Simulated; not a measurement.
Reactions of `C=C(F)Br`.

Isolated molecules relaxed with PBE0-D4/def2-TZVP; ΔE leaves out vibrations. CCSD(T)/CBS adds triple-zeta CCSD(T) − MP2 to the extrapolated MP2 energy (def2 sets, frozen cores). This one scheme is used for every species. Functionals use def2-TZVPP. B3LYP here is the variant with VWN-RPA as its local correlation; programs differ in this. For Br outer-core shells are correlated without core-valence functions, which leaves a few kJ/mol of doubt a bond. Scalar relativity is left out up to krypton. One conformer a species, not always the lowest.

```tsv
reaction	CCSD(T)/CBS(def2) (kcal/mol)
`C=C(F)Br` + HCl → `C=C(Cl)Br` + H–F	?
`C=C(F)Br` + H₂S → `C=C(F)S` + HBr	-3.0
`C=C(F)Br` + `N[SiH3]` → `C=C(F)N[SiH3]` + HBr	-8.8
`C=C(F)Br` + CH₃OH → `C=C(Br)OC` + H–F	-8.8
```

Question: Fill in the missing values. (Best estimate.)

Answer: The calculation gave: `C=C(F)Br` + HCl → `C=C(Cl)Br` + H–F: -4.3 kcal/mol.

Largest T1 diagnostic: 0.012, for `C=C(F)S`.

Wall times of runs on species here: PBE0-D4/def2-TZVP vibrational analysis (9 runs), 1.2 s to 2.8 min each. They ran on 2 to 4 threads of AMD EPYC 7R13 or Arm Neoverse V2 (where recorded). Some shared hosts; development build.
